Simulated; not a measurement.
Consider the redistribution: `[SiH3][O][Mg][SH]` + `C[Te]B(O)O` → `OB(O)[Te][SiH3]` + `C[O][Mg][SH]`.

Calculated with an electronic-structure code (gas phase, PBE0-D4/def2-TZVP geometries, no zero-point term in ΔE). CCSD(T)/CBS adds triple-zeta CCSD(T) − MP2 to the extrapolated MP2 energy (def2 sets, frozen cores). Functionals use def2-TZVPP. B3LYP here is the variant with VWN-RPA as its local correlation; programs differ in this. HSE06 is defined as in plane-wave codes. Elements past krypton have def2 core potentials. For Mg, Te outer-core shells are correlated without core-valence functions, which leaves a few kJ/mol of doubt a bond. Each species was taken in one conformer, which may not be the lowest.

(1) Is it downhill or uphill in electronic energy at CCSD(T)/CBS, and by how much? (An estimate is asked.)

(2) What do these levels give: r2SCANh-D4, HSE06-D4, B3LYP, BHLYP, CCSD(T)/def2-SVP, HF/CBS(def2)? (An estimate is asked.)

Largest T1 diagnostic among the species: 0.012.

Results:

(1) The calculation gave: Uphill: ΔE = +129.2 kJ/mol.

(2) The calculation gave: r2SCANh-D4 117.5, HSE06-D4 106.2, B3LYP 119.7, BHLYP 125.1, CCSD(T)/def2-SVP 97.7, HF/CBS(def2) 134.8 kJ/mol.

From PBE to PBE0 (25 % exact exchange), in def2-TZVPP and without D4, ΔE moves by +4.6 kJ/mol. Leaving LDA and LC-ωPBE aside and taking each functional with its dispersion term where it has one, the values, not all of them listed here, spread over 23.7 kJ/mol, from PBE-D4 to B2PLYP. LDA lies −7.0 kJ/mol from PBE without D4.

Wall-clock times of runs on species here (8 to 10 atoms): LC-wPBE/def2-TZVPP single point, 2.5 s on 4 threads; HSE06-D4/def2-TZVPP single point (3 runs), 1.9 to 3.8 s each on 2 to 4 threads; CCSD(T)/def2-SVP single point (4 runs), 2.1 to 11 s each on 2 to 4 threads; CCSD(T)/def2-TZVPP single point (4 runs), 23 s to 4.8 min each on 2 to 4 threads. The processor was AMD EPYC 7B13 (where recorded). Some hosts were shared, and the program was a development build.
